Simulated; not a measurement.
A set of 12 reactions (substitution), with CCSD(T)/CBS values in kJ/mol:

```
                                                                      reaction     ΔE
                                 `CB(C)C[SiH3]` + `OCF` → `FCOC[SiH3]` + `CBC`  127.2
                    `O[CH2][Al]([OH])[Cl]` + `OBS` → `OBSCO` + `[OH][AlH][Cl]`   13.4
                              `CBOCN` + `[GeH3][SeH]` → `C[Se][GeH3]` + `BOCN`   42.7
       `[CH3][ZnH]` + `[OH][GeH]([OH])[OH]` → `C[O][GeH]([OH])[OH]` + `[ZnH2]`   89.8
`CC(C)O[SiH2]Cl` + `C[O][In]([OH])[SH]` → `C[O][In]([SH])[O]C` + `CCO[SiH2]Cl`   80.3
                 `C[CH2][Mg][Br]` + `[OH][InH2]` → `CC[O][InH2]` + `[MgH][Br]`   64.1
                                   `C[CH]([GeH3])Br` + HBr → `CC(Br)Br` + GeH₄   43.0
   `CCC(CC)C(C)C` + `O[SiH](Br)O[SiH3]` → `CO[SiH](Br)O[SiH3]` + `CCC(C)C(C)C`   52.2
                         `CC1(C)CCCCC1` + `O[Si]Cl` → `CO[Si]Cl` + `CC1CCCCC1`   57.6
                  `C[O][Zn][O][SiH3]` + `NCSS` → `CNCSS` + `[OH][Zn][O][SiH3]`  -42.3
             `C=C[SiH](C)O` + `CC[NH][AlH2]` → `CC[N](C)[AlH2]` + `C=C[SiH2]O`   83.0
                            `C[CH]([GeH3])Br` + HCl → `Cl[CH]([GeH3])Br` + CH₄   34.5
```

Isolated molecules relaxed with PBE0-D4/def2-TZVP; ΔE leaves out vibrations. CCSD(T)/CBS is the MP2 limit (def2-TZVPP, def2-QZVPP) plus CCSD(T) − MP2 in def2-TZVPP, frozen cores. This one scheme is used for every species. DFT in def2-TZVPP. B3LYP here is the variant with VWN-RPA as its local correlation; programs differ in this. def2 core potentials past Kr. For Br, Ge, In, Mg, Se outer-core shells are correlated without core-valence functions, which leaves a few kJ/mol of doubt a bond. Scalar relativity is left out up to krypton. One conformer a species, not always the lowest.

Question: Give the mean, mean absolute and largest difference (level minus CCSD(T)/CBS, kJ/mol) for: r2SCAN-D4, B3LYP-D4, ωB97X-V, ωB97M-V, r2SCAN, PBE0, B3LYP, HF/def2-TZVPP, CCSD(T)/def2-TZVPP, HF/def2-QZVPP, MP2/def2-QZVPP, HF/CBS(def2), MP2/CBS(def2), CCSD/CBS(def2). (Estimate.)

Answer: The calculation gave: 
| level | mean | mean absolute | largest |
| --- | --- | --- | --- |
| r2SCAN-D4 | -2.9 | 4.7 | -9.9 |
| B3LYP-D4 | -6.4 | 7.7 | -14.1 |
| ωB97X-V | -5.0 | 6.1 | -15.1 |
| ωB97M-V | -2.0 | 3.6 | -8.9 |
| r2SCAN | -3.1 | 5.2 | -9.6 |
| PBE0 | -2.7 | 4.8 | -12.1 |
| B3LYP | -6.6 | 9.5 | -23.0 |
| HF/def2-TZVPP | -8.7 | 13.2 | -25.8 |
| CCSD(T)/def2-TZVPP | -1.4 | 2.3 | -6.1 |
| HF/def2-QZVPP | -8.9 | 13.4 | -26.5 |
| MP2/def2-QZVPP | 2.3 | 4.5 | 8.6 |
| HF/CBS(def2) | -8.9 | 13.4 | -26.6 |
| MP2/CBS(def2) | 3.0 | 5.4 | 10.7 |
| CCSD/CBS(def2) | 0.1 | 1.6 | -2.5 |

The largest T1 diagnostic in the set is 0.017, for `[OH][InH2]` (customary mark 0.02).

CCSD(T)/CBS is a level of theory with its own doubt, and the functionals carry their triple-zeta basis error, so these figures describe this set and don't rank the functionals.

Wall-clock times of runs on species here (2 to 26 atoms): PBE0-D4/def2-TZVPP single point (47 runs), 0.2 to 20 s each on 2 to 6 threads, plus one NVIDIA H100 GPU for 8 of the runs; r2SCAN-D4/def2-TZVPP single point (47 runs), 0.6 to 20 s each on 2 to 6 threads, plus one NVIDIA H100 GPU for 8 of the runs; B97M-V/def2-TZVPP single point (36 runs), 0.7 to 19 s each on 2 to 5 threads, plus one NVIDIA H100 GPU for 4 of the runs; wB97M-V/def2-TZVPP single point (47 runs), 0.8 to 23 s each on 2 to 6 threads, plus one NVIDIA H100 GPU for 8 of the runs; PBE0-D4/def2-TZVP relaxation (47 runs), 0.65 s to 4.5 min each on 2 to 6 threads, plus one NVIDIA H100 GPU for 10 of the runs; PBE0-D4/def2-TZVP vibrational analysis (34 runs), 1.5 s to 5.3 min each on 2 to 4 threads, plus one NVIDIA H100 GPU for 2 of the runs. They ran on various AMD EPYC, Arm Neoverse and Intel Xeon processors (where recorded). Some hosts and some GPUs were shared, and the program was a development build.
